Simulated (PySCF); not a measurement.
In(H)2(Me)(HOMe) (C2H9InO), SMILES CO.[CH3][InH2] (of its parts, which are bonded in the computed structure), neutral, multiplicity 1.

Geometry: PBE0-D3(BJ)/def2-SVP. The structure was generated by enumeration; whether it is a known compound was not checked. The def2 effective core potentials stand for the cores of In; spin–orbit coupling is left out.

These are TDDFT-PBE/def2-SVPD in PySCF values and carry that method's errors.

Vertical excitations. 

Question: List the lowest excited states. (The exact figures need the calculation; the answer reports its results.)

Answer: 
```tsv
state	energy (eV)	λ (nm)	f	main pairs
S1	4.67	266	0.006	HOMO→LUMO 100 %
S2	4.93	251	0.003	HOMO−1→LUMO 100 %
S3	5.62	221	0.005	HOMO→LUMO+1 95 %
S4	5.86	212	0.013	HOMO−1→LUMO+1 95 %
S5	6.08	204	0.004	HOMO→LUMO+3 52 %, HOMO→LUMO+2 44 %
S6	6.32	196	0.105	HOMO→LUMO+4 42 %, HOMO→LUMO+3 31 %, HOMO→LUMO+2 16 %, HOMO−1→LUMO+2 6 %
S7	6.41	193	0.007	HOMO−1→LUMO+3 96 %
S8	6.44	192	0.020	HOMO−1→LUMO+2 58 %, HOMO−1→LUMO+4 23 %, HOMO→LUMO+4 10 %
S9	6.56	189	0.202	HOMO→LUMO+4 42 %, HOMO→LUMO+2 30 %, HOMO→LUMO+3 14 %
S10	6.60	188	0.035	HOMO−2→LUMO 94 %
T1	4.52	274	0	HOMO→LUMO 99 %
T2	4.72	263	0	HOMO−1→LUMO 99 %
T3	5.39	230	0	HOMO→LUMO+1 89 %
T4	5.61	221	0	HOMO−1→LUMO+1 81 %, HOMO−1→LUMO+2 15 %
```
Triplets are in the Tamm–Dancoff approximation, which puts them higher than full response would, so one can lie above its singlet here.
